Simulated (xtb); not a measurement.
xtb input (GFN2-xTB):

```bash
xtb mol.xyz --gfn 2 --ohess tight --chrg 0 --uhf 0
```
mol.xyz:
```
2

K     -0.56481259    -0.40696226    -0.70680989
F      0.53426812     0.40753784     0.74855640
```

Output:

```
           -------------------------------------------------
          |                Calculation Setup                |
           -------------------------------------------------

           -------------------------------------------------
          |                 G F N 2 - x T B                 |
           -------------------------------------------------

        Reference                      10.1021/acs.jctc.8b01176
      * Hamiltonian:
        H0-scaling (s, p, d)           1.850000    2.230000    2.230000
        zeta-weighting                 0.500000
      * Dispersion:
        s8                             2.700000
        a1                             0.520000
        a2                             5.000000
        s9                             5.000000
      * Repulsion:
        kExp                           1.500000    1.000000
        rExp                           1.000000
      * Coulomb:
        alpha                          2.000000
        third order                    shell-resolved
        anisotropic                    true
        a3                             3.000000
        a5                             4.000000
        cn-shift                       1.200000
        cn-exp                         4.000000
        max-rad                        5.000000

          ...................................................
          :                      SETUP                      :
          :.................................................:
          :  # basis functions                   8          :
          :  # atomic orbitals                   8          :
          :  # shells                            4          :
          :  # electrons                         8          :
          :  max. iterations                   250          :
          :  Hamiltonian                  GFN2-xTB          :
          :  restarted?                      false          :
          :  GBSA solvation                  false          :
          :  PC potential                    false          :
          :  electronic temp.          300.0000000     K    :
          :  accuracy                    1.0000000          :
          :  -> integral cutoff          0.2500000E+02      :
          :  -> integral neglect         0.1000000E-07      :
          :  -> SCF convergence          0.1000000E-05 Eh   :
          :  -> wf. convergence          0.1000000E-03 e    :
          :  Broyden damping             0.4000000          :
          :  net charge                          0          :
          :  unpaired electrons                  0          :
          ...................................................

 iter      E             dE          RMSdq      gap      omega  full diag
   1     -4.9703331 -0.497033E+01  0.838E+00    0.57       0.0  T
   2     -4.9794399 -0.910678E-02  0.606E+00    1.97       1.0  T
   3     -4.9836132 -0.417334E-02  0.305E+00    0.91       1.0  T
   4     -4.9841478 -0.534599E-03  0.285E-01    1.06       1.0  T
   5     -4.9840740  0.738740E-04  0.452E-01    1.27       1.0  T
   6     -4.9842398 -0.165810E-03  0.119E-01    1.17       1.0  T
[...]
Topologies differ in total number of bonds
Writing topology from bond orders to xtbtopo.mol

molecular dipole:
                 x           y           z       tot (Debye)
 q only:       -1.512      -1.121      -2.002
   full:       -1.734      -1.285      -2.296       8.011
molecular quadrupole (traceless):
                xx          xy          yy          xz          yz          zz
 q only:        0.167       0.047       0.034      -0.003      -0.068      -0.201
  q+dip:        0.145       0.392      -0.212       0.600       0.369       0.067
   full:        0.198       0.002       0.078      -0.096      -0.147      -0.276

           -------------------------------------------------
          |                Geometry Summary                 |
           -------------------------------------------------

      molecular mass/u    :       58.0967041
   center of mass at/Å    :       -0.2077969      -0.1423854      -0.2340585
  moments of inertia/u·Å² :       -0.6706310E-14   0.5230241E+02   0.5230241E+02
rotational constants/cm⁻¹ :       -0.2513697E+16   0.3223108E+00   0.3223108E+00

 * 1 selected distances

     #   Z          #   Z                                           value/Å
     0   0          0   0                                         0.0000000 (max)
Molecule has the following symmetry elements: (Cinf) (sigma)
It seems to be the Cinfv point group

 * 0 distinct bonds (by element types)

   Z      Z             #   av. dist./Å        max./Å        min./Å

           -------------------------------------------------
          |               Frequency Printout                |
           -------------------------------------------------
 vibrational frequencies (cm⁻¹)
eigval :        0.00     0.00     0.00     0.00     0.00   338.39
 reduced masses (amu)
   1: 32.53   2: 32.53   3: 32.53   4: 25.57   5: 25.57   6: 25.57
 IR intensities (km·mol⁻¹)
   1:  0.00   2:  0.00   3:  0.00   4: 51.87   5: 51.88   6:  2.72
 Raman intensities (Ä⁴*amu⁻¹)
   1:  0.00   2:  0.00   3:  0.00   4:  0.00   5:  0.00   6:  0.00
 output can be read by thermo (or use thermo option).
 writing <g98.out> molden fake output.
 recommended (thermochemical) frequency scaling factor: 1.0
           -------------------------------------------------
          |             Thermodynamic Functions             |
           -------------------------------------------------

cin symmetry found (for desy threshold:  0.10E+00) used in thermo

          ...................................................
          :                      SETUP                      :
          :.................................................:
          :  # frequencies                           1      :
          :  # imaginary freq.                       0      :
          :  linear?                              true      :
          :  only rotor calc.                    false      :
          :  symmetry                              cin      :
          :  rotational number                       1      :
          :  scaling factor                  1.0000000      :
          :  rotor cutoff                   50.0000000 cm⁻¹ :
          :  imag. cutoff                  -20.0000000 cm⁻¹ :
          :.................................................:

    mode    ω/cm⁻¹     T·S(HO)/kcal·mol⁻¹    T·S(FR)/kcal·mol⁻¹   T·S(vib)
   ------------------------------------------------------------------------
   ------------------------------------------------------------------------

   temp. (K)  partition function   enthalpy   heat capacity  entropy
                                   cal/mol     cal/K/mol   cal/K/mol   J/K/mol
 298.15  VIB   1.24                  234.895      1.599      1.220
         ROT   643.                  592.502      1.987     14.837
         INT   799.                  827.396      3.586     16.057
         TR   0.428E+27             1481.254      4.968     38.082
         TOT                        2308.6502     8.5540    54.1389   226.5172

       T/K    H(0)-H(T)+PV         H(T)/Eh          T*S/Eh         G(T)/Eh
   ------------------------------------------------------------------------
    298.15    0.367907E-02    0.444997E-02    0.257231E-01   -0.212732E-01
   ------------------------------------------------------------------------

         :::::::::::::::::::::::::::::::::::::::::::::::::::::
         ::                  THERMODYNAMIC                  ::
         :::::::::::::::::::::::::::::::::::::::::::::::::::::
         :: total free energy          -4.998552351869 Eh   ::
         ::.................................................::
         :: total energy               -4.977279185197 Eh   ::
         :: zero point energy           0.000770906448 Eh   ::
         :: G(RRHO) w/o ZPVE           -0.022044073120 Eh   ::
         :: G(RRHO) contrib.           -0.021273166672 Eh   ::
         :::::::::::::::::::::::::::::::::::::::::::::::::::::

optimized geometry written to: xtbopt.xyz

           -------------------------------------------------
          | TOTAL ENERGY               -4.977279185197 Eh   |
          | TOTAL ENTHALPY             -4.972829210423 Eh   |
          | TOTAL FREE ENERGY          -4.998552351869 Eh   |
          | GRADIENT NORM               0.000081395050 Eh/α |
          | HOMO-LUMO GAP               1.161646784956 eV   |
           -------------------------------------------------

------------------------------------------------------------------------
Note: The following floating-point exceptions are signalling: IEEE_UNDERFLOW_FLAG IEEE_DENORMAL
normal termination of xtb
------------------------------------------------------------------------
 total:
 SCF:
 ANC optimizer:
 analytical hessian:
```
